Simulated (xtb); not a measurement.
Cl$_{2}$Lu (SMILES [Cl][Lu][Cl]), doublet, at a GFN2-xTB geometry (such geometries of metal compounds can be far from the true shape) (the multiplicity is a formal guess). Base run: GFN2-xTB in xtb.

The xtb input:
```
$ xtb mol.xyz --gfn 2 --chrg 0 --uhf 1 --json

# file mol.xyz
3

Lu     0.32942058    -0.02906296     0.40439223
Cl     0.64957434     0.39541055    -1.90993205
Cl    -2.02538970    -0.27402997     0.22099979
```

Variants of this job, named by their change:

```
change                         ΔE vs base (eV)  SCF cycles  dipole (D)
-----------------------------  ---------------  ----------  ----------
base                                      0.00          56        2.76
charge = 0; multiplicity = 4              3.54          32        2.54
charge = 1; multiplicity = 3             14.56          81           -
charge = 1; multiplicity = 1             12.32          54           -
charge = -1; multiplicity = 1            -6.06          18           -
charge = 0; multiplicity = 6              7.82          24        1.50
charge = 2; multiplicity = 2             33.00          34           -
```

All states are at the same geometry, so the differences are vertical. In GFN-xTB differences between charges lack an empirical shift and aren't ionisation energies, and spin states lack spin polarisation.
